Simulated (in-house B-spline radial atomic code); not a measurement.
Ra2+: [Xe] 4f14 5d10 6s2 6p6

All numbers are computed (Dirac-Kohn-Sham BHandHLYP, spherical fractional occupations; Fermi nucleus of rms radius 5.7211 fm) with a radial B-spline atomic code at the basis-set limit, not measured.

Screening seen three ways: the hydrogenic charge with the same mean radius, Z_r = [3n² - l(l+1)]/(2<r>), the one with the same energy, Z_e = n√(-2ε), and Slater's rules. Values are occupation-weighted means over j. An effective charge above Z reflects the relativistic contraction of the inner shells.

```json
{"shell": "1s", "electrons": "2", "ε (eV)": "-104290", "<r> (bohr)": "0.01457", "Z_r": "102.97", "Z_e": "87.55", "Slater": "87.70"}
{"shell": "2s", "electrons": "2", "ε (eV)": "-19248", "<r> (bohr)": "0.06045", "Z_r": "99.26", "Z_e": "75.22", "Slater": "83.85"}
{"shell": "2p", "electrons": "6", "ε (eV)": "-16474", "<r> (bohr)": "0.05569", "Z_r": "89.79", "Z_e": "69.59", "Slater": "83.85"}
{"shell": "3s", "electrons": "2", "ε (eV)": "-4823", "<r> (bohr)": "0.1571", "Z_r": "85.92", "Z_e": "56.48", "Slater": "76.75"}
{"shell": "3p", "electrons": "6", "ε (eV)": "-4024.9", "<r> (bohr)": "0.1597", "Z_r": "78.29", "Z_e": "51.60", "Slater": "76.75"}
{"shell": "3d", "electrons": "10", "ε (eV)": "-3173.5", "<r> (bohr)": "0.1463", "Z_r": "71.75", "Z_e": "45.82", "Slater": "66.85"}
{"shell": "4s", "electrons": "2", "ε (eV)": "-1214.2", "<r> (bohr)": "0.3436", "Z_r": "69.84", "Z_e": "37.79", "Slater": "60.25"}
{"shell": "4p", "electrons": "6", "ε (eV)": "-947.13", "<r> (bohr)": "0.3662", "Z_r": "62.80", "Z_e": "33.37", "Slater": "60.25"}
{"shell": "4d", "electrons": "10", "ε (eV)": "-629.6", "<r> (bohr)": "0.3838", "Z_r": "54.71", "Z_e": "27.21", "Slater": "48.85"}
{"shell": "4f", "electrons": "14", "ε (eV)": "-300.25", "<r> (bohr)": "0.3878", "Z_r": "46.42", "Z_e": "18.79", "Slater": "37.45"}
{"shell": "5s", "electrons": "2", "ε (eV)": "-269.23", "<r> (bohr)": "0.7348", "Z_r": "51.03", "Z_e": "22.24", "Slater": "30.35"}
{"shell": "5p", "electrons": "6", "ε (eV)": "-187", "<r> (bohr)": "0.8233", "Z_r": "44.33", "Z_e": "18.54", "Slater": "30.35"}
{"shell": "5d", "electrons": "10", "ε (eV)": "-87.585", "<r> (bohr)": "0.9971", "Z_r": "34.60", "Z_e": "12.69", "Slater": "16.85"}
{"shell": "6s", "electrons": "2", "ε (eV)": "-51.855", "<r> (bohr)": "1.688", "Z_r": "32.00", "Z_e": "11.71", "Slater": "10.25"}
{"shell": "6p", "electrons": "6", "ε (eV)": "-31.823", "<r> (bohr)": "2.055", "Z_r": "25.79", "Z_e": "9.18", "Slater": "10.25"}
```

The least bound orbital is 6p3/2 at -29.77 eV, and it is also the most diffuse (<r> = 2.133 bohr).

Spin-orbit splittings of the orbital energies (j = l + 1/2 above j = l - 1/2 when positive): 2p 3078 eV, 3p 704.5 eV, 3d 145.5 eV, 4p 180.6 eV, 4d 33.68 eV, 4f 8.329 eV, 5p 39.63 eV, 5d 5.708 eV, 6p 6.156 eV.

For the 1s electron the small component carries 11.5 % of the norm, the zero-frequency Breit interaction raises the level by 437.7 eV, self-energy by 293.2 eV, and vacuum polarisation lowers it by 68.59 eV.

Run time: the calculation behind this needed 3.1 s of wall time on one thread (processor not recorded).
